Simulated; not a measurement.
Exchange energies: the exact (Fock) value of the Kohn-Sham orbitals and density-functional approximations, in hartree. Species: Rb [Kr] 5s1; Tc2+ [Kr] 4d5; Mc [Rn] 5f14 6d10 7s2 7p3; Ge3+ [Ar] 3d10 4s1. All-electron calculation, non-relativistic Kohn-Sham, PBE, spin-polarised, spherical densities, point nucleus. Program: a radial shooting solver on a logarithmic mesh with Libxc functionals. Every spin shell is full or empty, so the densities are truly spherical. Functionals are evaluated on that one density, not self-consistently.

| functional | Rb | Tc2+ | Mc | Ge3+ |
|---|---|---|---|---|
| exact | -97.8067 | -124.048 | -620.459 | -76.6094 |
| LDA | -92.452 | -117.60 | -600.25 | -72.232 |
| PBE | -97.401 | -123.49 | -618.22 | -76.392 |
| RPBE | -97.643 | -123.76 | -618.75 | -76.621 |
| PW91 | -97.825 | -124.01 | -620.43 | -76.724 |
| PW86 | -97.823 | -123.89 | -617.13 | -76.795 |
| OPTX | -98.685 | -125.36 | -634.51 | -77.323 |
| WC | -96.870 | -122.88 | -616.94 | -75.920 |
| B86b | -97.863 | -124.04 | -620.04 | -76.773 |
| APBE | -98.214 | -124.46 | -621.31 | -77.065 |
| TPSS | -97.686 | -123.76 | -617.13 | -76.677 |
| r2SCAN | -97.781 | -123.95 | -618.66 | -76.668 |
| MS2 | -97.374 | -123.38 | -616.02 | -76.395 |
| Tao-Mo | -97.143 | -123.09 | -615.19 | -76.228 |
| TASK | -95.439 | -121.17 | -610.47 | -74.746 |

Run times: 4 timed runs behind this needed 0.18 to 0.41 s of wall time each, on one thread (processor not recorded).
